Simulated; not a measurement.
C2H6AlN⁺, that is Al(CNMe)H3 with one electron fewer, relaxed as a doublet with UKS r2SCAN-D4/def2-SVP, starting from the r2SCAN-D4/def2-SVP geometry of the neutral singlet. Force threshold 0.02 eV/Å.

Start:

```xyz
10

Al    0.105    0.145    2.424
C     0.014    0.021    0.346
N    -0.038   -0.048   -0.818
C    -0.097   -0.133   -2.224
H    -1.029    0.327   -2.583
H    -0.069   -1.188   -2.532
H     0.762    0.397   -2.661
H     1.526   -0.565    2.663
H    -1.212   -0.695    2.794
H     0.038    1.740    2.592
```

```
step  energy (eV)  largest force component (eV/Å)  SCF passes
   1  -10240.0567                           1.649          65
   2  -10240.4781                           1.077          41
   3  -10240.6468                           0.529          40
   4  -10240.6805                           0.150          39
   5  -10240.6835                           0.025          39
   6  -10240.6836                           0.018          32
```

Force components are those of the run's own axes.

End:

```csv
atom,x (Å),y (Å),z (Å)
Al1,0.318,0.277,2.277
C2,0.118,0.085,0.248
N3,0.019,-0.015,-0.902
C4,-0.095,-0.134,-2.306
H5,-1.042,0.324,-2.628
H6,-0.076,-1.200,-2.577
H7,0.753,0.387,-2.775
H8,1.330,-0.834,2.781
H9,-1.035,-0.568,3.179
H10,-0.291,1.677,2.703
```

By distances, no bond broke or formed. The bond that changes most is Al1–H9, from 1.61 to 1.83 Å (atoms count from 1).

No frequencies were taken in this run, so the end may be a saddle point.

Run time 20 s (4 threads of Arm Neoverse V1 on a shared host).
